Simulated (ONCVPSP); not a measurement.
## Pseudopotentials across the periodic table

Generated with ld1.x 7.5 (TM, RRKJ, ultrasoft, PAW), atompaw 4.2 or ONCVPSP 4.0.1. The cutoff is in Ry: for ld1.x and atompaw files where the sum of valence levels is converged to 10 mRy in a Bessel basis, for ONCV files where the hardest occupied wave has 1 mHa per electron of residual kinetic energy. The error is the largest all-electron minus pseudo excitation energy over each file’s own test configurations (ionisations up to +4, promotions, holes and added fractions of an electron), all of which were solved. The labels leave out finer settings (local radius, basis sizes, second energies), which also bear on the numbers. Spin-polarised tests are not counted. The rows are a selection from randomly drawn settings: files with unsolved tests, undetermined cutoffs or missed reference levels are left out.

A true bound ghost makes a file unfit for plane-wave use even where its test errors are small: the radial tests pick states by their node count and pass the ghost by.

```tsv
element	potential	cutoff (Ry)	largest error (meV)	bound ghosts
Si	ONCV, PBE, scalar-relativistic, rc 1.15/1.05/1.15 (spd), local smoothed, core correction no, reference 2s2 2p6 3s2 3p2, qcut 13.8/11.5/9.5, projectors 2/2/2	124	+3.4	none
Nb	ONCV, PBEsol, scalar-relativistic, rc 1.90/1.75/2.85 (spd), local smoothed, core correction yes, reference 4s2 4p6 4d4.5 5s0.5, qcut 8.4/6.4/5, projectors 2/3/2	39	-260	none
Hf	ONCV, PBE, scalar-relativistic, rc 1.55/2.35/2.60 (spd), local smoothed, core correction yes, reference 5s2 5p6 5d2 6s1 6p1, qcut 7.2/5.8/7.3, projectors 2/2/2	42	-262	none
Am	ONCV, LDA (Perdew-Zunger), scalar-relativistic, rc 2.30/2.35/1.15/1.10 (spdf), local smoothed, core correction no, reference 5d10 5f6.5 6s2 6p6 6d0.5 7s2, qcut 5.2/4.6/13.3/9.6, projectors 2/2/2/2	364	-23	s, p
```

Fill in the row for Ga: ONCV, PBE, scalar-relativistic, rc 1.85/1.55/1.35/2.00 (spdf), local smoothed, core correction yes, reference 3d10 4s1, qcut 3.8/6.3/14.1/6.4, projectors 1/2/2/2.

cutoff 138 Ry, largest error +27 meV, bound ghosts: none.

Fill in the row for W: ONCV, PBE, scalar-relativistic, rc 1.95/1.65/1.70 (spd), local smoothed, core correction yes, reference 5s2 5p6 5d5 6s1, qcut 7.9/7.1/5.2, projectors 2/1/2.

cutoff 36 Ry, largest error -3.2 meV, bound ghosts: none.

Fill in the row for Ga: ONCV, PBEsol, scalar-relativistic, rc 2.00/2.00/2.55 (spd), local p, core correction no, reference 4s1 4p2, qcut 2.6/3.2/3.8, projectors 2/0/1.

cutoff 47 Ry, largest error +27 meV, bound ghosts: none.

Run times: 7 timed runs behind this needed 2.4 to 10 s of wall time each (median 6.7 s), on one thread (processor not recorded).
